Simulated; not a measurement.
Reactions of `ClB1C[SiH2]1`.

Gas-phase electronic energies from the program, PBE0-D4/def2-TZVP geometries. CBS: MP2 limit from def2 TZ/QZ plus the TZ coupled-cluster correction, frozen cores. This one scheme is used for every species, atoms too. Functionals use def2-TZVPP. No spin–orbit coupling; open shells (•) take unrestricted orbitals. Spin–orbit coupling would lower the free atoms: a little for B, C, Cl, Si. def2 core potentials past Kr. For Br, I outer-core shells are correlated without core-valence functions, so the limit isn't a true one: a few kJ/mol of doubt a bond, and 10 to 20 or more in all where bonds break to atoms. Scalar relativity is left out up to krypton. Each species was taken in one conformer, which may not be the lowest.

| reaction | PBE-D4 (eV) | HF/CBS(def2) (eV) | CCSD(T)/CBS(def2) (eV) |
| --- | --- | --- | --- |
| `ClB1C[SiH2]1` + H₂ → `B1C[SiH2]1` + HCl | 0.73 | 0.54 | 0.65 |
| `ClB1C[SiH2]1` + NH₃ → `NB1C[SiH2]1` + HCl | -0.41 | -0.51 | -0.42 |
| `ClB1C[SiH2]1` + CH₃OH → `COB1C[SiH2]1` + HCl | -0.46 | -0.58 | -0.50 |
| `ClB1C[SiH2]1` + PH₃ → `PB1C[SiH2]1` + HCl | 0.50 | 0.65 | 0.53 |
| `ClB1C[SiH2]1` → B• + C• + Cl• + 4 H• + Si• | 28.93 | 21.14 | 28.16 |
| `ClB1C[SiH2]1` + HI → `IB1C[SiH2]1` + HCl | 0.15 | 0.24 | 0.08 |
| `ClB1C[SiH2]1` + HBr → `BrB1C[SiH2]1` + HCl | 0.07 | 0.09 | 0.02 |

Largest T1 diagnostic: 0.017, for `PB1C[SiH2]1`.

Wall-clock times of runs on species here (2 to 12 atoms): PBE-D4/def2-TZVPP single point (14 runs), 0.1 to 6 s each on 2 to 4 threads; PBE0-D4/def2-TZVP vibrational analysis (13 runs), 0.15 s to 4.9 min each on 2 threads. They ran on various AMD EPYC, Arm Neoverse and Intel Xeon processors (where recorded). Some hosts were shared, and the program was a development build.
